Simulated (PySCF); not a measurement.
ClMg, doublet, at a GFN2-xTB geometry (such geometries of metal compounds can be far from the true shape) (the spin is typed, not shown lowest).

PySCF was given this input:
```python
from pyscf import gto, scf, dft

mol = gto.M(
    atom='''
Mg   -0.000000   -0.000000   -1.267847
Cl    0.000000    0.000000    0.894951
''',
    basis='def2-tzvp',
    charge=0,
    spin=1,
    verbose=4,
)

mf = dft.UKS(mol)
mf.xc = 'bhandhlyp'
mf.kernel()
```

### Question
What nuclear repulsion energy does PySCF with BHANDHLYP/def2-TZVP give?

### Answer
49.9132 Eh

### Question
Estimate the HOMO energy that BHANDHLYP/def2-TZVP returns for this input.

### Answer
-6.38 eV

### Question
Predict the <S^2> from BHANDHLYP/def2-TZVP.

### Answer
0.751

### Question
Estimate the dipole moment that BHANDHLYP/def2-TZVP returns for this input.

### Answer
3.32 D

### Question
What total energy does BHANDHLYP/def2-TZVP give?

### Answer
-660.341202 Ha

These values belong to the state on which the SCF converged, which isn't shown to be the lowest.
